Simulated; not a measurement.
C₄H₉ClFIn, SMILES `C[C](C)(C)[In]([F])[Cl]`. The species carries charge 0 and has multiplicity 1. In takes the def2 core potential.

| atom | x (Å) | y (Å) | z (Å) |
| --- | --- | --- | --- |
| C1 | 0.2704 | 1.1967 | -0.9699 |
| C2 | 0.0002 | -0.0379 | -0.1211 |
| C3 | -1.3175 | -0.6865 | -0.5112 |
| C4 | 1.1499 | -1.0279 | -0.2469 |
| In5 | -0.0989 | 0.5967 | 1.9597 |
| F6 | 1.4055 | 1.5314 | 2.7895 |
| Cl7 | -1.8007 | 0.3531 | 3.5283 |
| H8 | 0.3613 | 0.8939 | -2.0221 |
| H9 | 1.2013 | 1.6968 | -0.6926 |
| H10 | -0.5411 | 1.9269 | -0.9148 |
| H11 | -1.5407 | -1.5704 | 0.0908 |
| H12 | -1.2637 | -1.0080 | -1.5603 |
| H13 | -2.1621 | 0.0008 | -0.4230 |
| H14 | 0.9871 | -1.9343 | 0.3421 |
| H15 | 1.2410 | -1.3377 | -1.2971 |
| H16 | 2.1079 | -0.5935 | 0.0486 |

List the harmonic frequencies (cm⁻¹, unscaled) at PBE0-D4/def2-TZVP. (Best estimate.)

Computed: 3, 40, 73, 120, 209, 213, 233, 254, 288, 295, 358, 371, 372, 499, 576, 823, 959, 960, 964, 1036, 1039, 1181, 1238, 1245, 1397, 1399, 1424, 1469, 1472, 1474, 1493, 1495, 1502, 3010, 3010, 3013, 3087, 3088, 3093, 3122, 3123, 3125.

Wall-clock times of runs on this molecule (16 atoms): PBE0-D4/def2-TZVP relaxation, 29 s; PBE0-D4/def2-TZVP vibrational analysis, 2.5 min. They ran on one NVIDIA H100 GPU, with 2 threads (processor not recorded). Some GPUs were shared, and the program was a development build.
